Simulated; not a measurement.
C$_{2}$H$_{6}$AlFO (`C[O][Al]([CH3])[F]`) at its PBE0-D4/def2-TZVP geometry, where that method's forces vanish. Total charge 0; spin multiplicity 1.

| atom | x (Å) | y (Å) | z (Å) |
| --- | --- | --- | --- |
| C1 | 1.8758 | 0.9674 | 0.8096 |
| O2 | 0.5571 | 0.6109 | 0.5108 |
| Al3 | -0.2051 | -0.5368 | -0.4462 |
| C4 | -2.1289 | -0.6498 | -0.5457 |
| F5 | 0.7446 | -1.5790 | -1.3106 |
| H6 | 2.0561 | 2.0091 | 0.5250 |
| H7 | 2.0537 | 0.8778 | 1.8862 |
| H8 | 2.6079 | 0.3394 | 0.2890 |
| H9 | -2.4762 | -0.4905 | -1.5703 |
| H10 | -2.4784 | -1.6410 | -0.2441 |
| H11 | -2.6066 | 0.0924 | 0.0963 |

For each bond, give half the difference of the two atoms' forces along it (eV/Å; positive pushes the atoms apart) under PBE-D4, r2SCAN-D4, B3LYP-D4, ωB97M-V in def2-TZVPP. (Estimate.)

Computed: 
```tsv
bond	length (Å)	PBE-D4	r2SCAN-D4	B3LYP-D4	ωB97M-V
C1–O2	1.398	0.22	0.28	0.32	0.29
C1–H6	1.095	0.09	-0.06	-0.10	-0.12
C1–H7	1.095	0.09	-0.06	-0.10	-0.12
C1–H8	1.096	0.07	-0.06	-0.09	-0.11
O2–Al3	1.678	0.10	-0.05	-0.07	-0.04
Al3–C4	1.930	-0.17	-0.05	0.00	-0.05
Al3–F5	1.654	0.35	0.02	0.11	0.11
C4–H9	1.094	0.11	0.00	-0.04	-0.05
C4–H10	1.093	0.11	0.00	-0.04	-0.05
C4–H11	1.091	0.10	-0.01	-0.04	-0.04
```

B3LYP here is the variant with VWN-RPA as its local correlation; programs differ in this.

Wall times of runs on this molecule (11 atoms): PBE-D4/def2-TZVPP single point, 1.7 s; PBE0-D4/def2-TZVPP single point, 1.9 s; r2SCAN-D4/def2-TZVPP single point, 3.4 s; B97M-V/def2-TZVPP single point, 6.5 s; PBE0-D4/def2-TZVP relaxation, 46 s; PBE0-D4/def2-TZVP vibrational analysis, 1.7 min. They ran on 4 threads of Arm Neoverse V2. The hosts were shared with other jobs. The program was a development build.
